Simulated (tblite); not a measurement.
Compound: C5H12OSeSi.
SMILES with atom numbers: `[CH3:1][CH:2]([CH3:3])/[CH:4]=[CH:5]/[O:6][SiH2:7][SeH:8]` (hydrogens: H9, H10, H11 on C1; H12 on C2; H13, H14, H15 on C3; H16 on C4; H17 on C5; H18, H19 on Si7; H20 on Se8)

Computed with GFN2-xTB (tblite), gas phase: L-BFGS steps from a force-field or distance-geometry start until the largest atomic force falls under 0.01 eV/Å.

Step 161: E = -703.6330 eV
```
atom  x, y, z in Å  |  force x, y, z in eV/Å
C1     -2.4650    0.8820    0.4907   -0.004   0.023   0.000
C2     -1.6404    0.0806   -0.5136   -0.014  -0.002  -0.004
C3     -2.0442   -1.3961   -0.4523   -0.017  -0.011  -0.009
C4     -0.1699    0.2054   -0.2443   -0.005   0.000  -0.013
C5      0.7418    0.2368   -1.1998   -0.011  -0.023  -0.007
O6      2.0787    0.2678   -1.0199   -0.029   0.004  -0.025
Si7     2.9602    0.2407    0.3307    0.027   0.008  -0.004
Se8     5.0000    0.0382   -0.6203    0.004   0.001  -0.002
H9     -2.1802    1.9313    0.4843    0.031  -0.006  -0.012
H10    -2.3281    0.4891    1.4958    0.029   0.015   0.003
H11    -3.5201    0.8115    0.2388   -0.024   0.018   0.015
H12    -1.8450    0.4538   -1.5222   -0.003  -0.004  -0.007
H13    -3.1110   -1.4983   -0.6380    0.005  -0.024   0.000
H14    -1.5027   -1.9720   -1.1979    0.006  -0.003  -0.008
H15    -1.8221   -1.8082    0.5293   -0.005  -0.002   0.009
H16     0.1443    0.2174    0.7889   -0.018  -0.018   0.031
H17     0.4805    0.2198   -2.2499   -0.008   0.024  -0.035
H18     2.6600   -0.9076    1.1795    0.022  -0.031   0.022
H19     2.8540    1.4884    1.0783   -0.006   0.031   0.036
H20     5.7039    0.0300    0.6293    0.020   0.001   0.012
```

Step 162: E = -703.6335 eV
```
atom  x, y, z in Å  |  force x, y, z in eV/Å
C1     -2.4657    0.8833    0.4895    0.010   0.004  -0.008
C2     -1.6410    0.0805   -0.5139   -0.008  -0.005  -0.005
C3     -2.0457   -1.3958   -0.4540   -0.007  -0.011   0.006
C4     -0.1705    0.2031   -0.2421   -0.013  -0.015  -0.002
C5      0.7412    0.2353   -1.1976   -0.010   0.002  -0.008
O6      2.0776    0.2655   -1.0169   -0.023  -0.002  -0.048
Si7     2.9608    0.2414    0.3318    0.031  -0.001   0.032
Se8     4.9994    0.0371   -0.6228   -0.005   0.003  -0.005
H9     -2.1794    1.9319    0.4803    0.023   0.000  -0.005
H10    -2.3266    0.4906    1.4944    0.029   0.022   0.008
H11    -3.5214    0.8118    0.2406   -0.021   0.021   0.006
H12    -1.8408    0.4531   -1.5235   -0.016   0.005  -0.009
H13    -3.1118   -1.5003   -0.6389   -0.012  -0.014  -0.018
H14    -1.5022   -1.9720   -1.1981    0.003  -0.004  -0.008
H15    -1.8258   -1.8059    0.5283    0.009  -0.018   0.024
H16     0.1447    0.2075    0.7911   -0.029  -0.014   0.018
H17     0.4799    0.2272   -2.2478   -0.006   0.015  -0.033
H18     2.6611   -0.9044    1.1861    0.029  -0.020   0.008
H19     2.8510    1.4900    1.0782    0.002   0.027   0.030
H20     5.7101    0.0308    0.6228    0.015   0.002   0.018
```

Step 163: E = -703.6339 eV
```
atom  x, y, z in Å  |  force x, y, z in eV/Å
C1     -2.4662    0.8850    0.4877    0.013  -0.008   0.002
C2     -1.6414    0.0796   -0.5139   -0.004  -0.010  -0.005
C3     -2.0480   -1.3963   -0.4551   -0.001  -0.016   0.020
C4     -0.1708    0.1987   -0.2396   -0.016  -0.021   0.003
C5      0.7409    0.2341   -1.1950   -0.011   0.014  -0.003
O6      2.0772    0.2631   -1.0136   -0.015   0.000  -0.048
Si7     2.9622    0.2433    0.3344    0.023  -0.013   0.028
Se8     4.9982    0.0399   -0.6271   -0.006   0.003   0.006
H9     -2.1751    1.9325    0.4776    0.010  -0.006   0.000
H10    -2.3296    0.4921    1.4935    0.028   0.031  -0.010
H11    -3.5223    0.8160    0.2376   -0.004   0.027   0.005
H12    -1.8368    0.4526   -1.5241   -0.024   0.007  -0.010
H13    -3.1137   -1.5020   -0.6411   -0.013  -0.004  -0.027
H14    -1.5024   -1.9735   -1.1970   -0.003   0.001  -0.005
H15    -1.8307   -1.8051    0.5285    0.012  -0.022   0.023
H16     0.1445    0.1953    0.7942   -0.036  -0.010   0.004
H17     0.4790    0.2334   -2.2454    0.000   0.012  -0.024
H18     2.6633   -0.9020    1.1904    0.036  -0.015   0.004
H19     2.8501    1.4920    1.0804    0.004   0.027   0.025
H20     5.7165    0.0319    0.6150    0.006   0.003   0.011
```

Problem. Estimate the geometry and energy of step 164. (The exact step hangs on the optimiser's Hessian estimate; all steps are aligned on step 163, rigid shifts and turns removed.)

Solution. E = -703.6345 eV, largest force 0.049 eV/Å
```
atom  x, y, z in Å  |  force x, y, z in eV/Å
C1     -2.4658    0.8867    0.4864    0.017  -0.019  -0.004
C2     -1.6421    0.0780   -0.5139   -0.001  -0.012  -0.005
C3     -2.0515   -1.3974   -0.4568    0.009  -0.015   0.029
C4     -0.1713    0.1931   -0.2374   -0.016  -0.024   0.003
C5      0.7403    0.2324   -1.1929   -0.010   0.025   0.003
O6      2.0766    0.2589   -1.0103   -0.002   0.008  -0.028
Si7     2.9639    0.2468    0.3376   -0.007  -0.020   0.016
Se8     4.9961    0.0424   -0.6309    0.002   0.004   0.013
H9     -2.1707    1.9331    0.4738    0.002  -0.003   0.001
H10    -2.3298    0.4957    1.4930    0.029   0.028  -0.008
H11    -3.5224    0.8194    0.2372    0.006   0.031   0.003
H12    -1.8339    0.4522   -1.5244   -0.029   0.005  -0.006
H13    -3.1167   -1.5037   -0.6444   -0.015   0.004  -0.033
H14    -1.5038   -1.9749   -1.1974   -0.010   0.005   0.000
H15    -1.8366   -1.8061    0.5274    0.014  -0.025   0.023
H16     0.1445    0.1821    0.7968   -0.045  -0.009  -0.017
H17     0.4781    0.2406   -2.2439    0.010   0.006  -0.001
H18     2.6671   -0.8978    1.1967    0.042  -0.003  -0.003
H19     2.8512    1.4971    1.0832    0.004   0.009   0.007
H20     5.7216    0.0320    0.6076    0.000   0.003   0.005
```

The energy changes by -0.0005 eV. The first-order estimate −F·Δx gives -0.0007 eV and the mean of the old and new forces, exact on a quadratic surface, -0.0005 eV. The step makes an angle of 78° with the force vector and moves no atom by more than 0.013 Å.

The cost below is that of the whole relaxation. Hardware: an Intel Xeon 6975P-C with one thread, no GPU, shared host with 192 logical CPUs at a one-minute load of 58. Cost: 1.6 s of wall time.
